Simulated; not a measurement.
In(H)(Br)(Et) (C₂H₆BrIn), SMILES C[CH2][InH][Br].

The structure is a stationary point at PBE0-D3(BJ)/def2-SVP. The structure was generated by enumeration; whether it is a known compound was not checked. The def2 effective core potentials stand for the cores of In; spin–orbit coupling is left out. One conformer was computed; it need not be the lowest.

Two levels are set side by side: PBE/def2-SVPD and CAM-B3LYP/def2-SVPD. Energy differences of separate SCF runs at the same geometry; the states with an electron removed or added have multiplicity 2 and 2. Differences are taken from unrounded values.

```json
[
 {"quantity": "vertical ionisation energy (eV)", "CAM-B3LYP": "9.54", "PBE": "8.96", "PBE minus CAM-B3LYP": "-0.58"},
 {"quantity": "vertical singlet–triplet gap (eV)", "CAM-B3LYP": "4.54", "PBE": "3.97", "PBE minus CAM-B3LYP": "-0.57"}
]
```
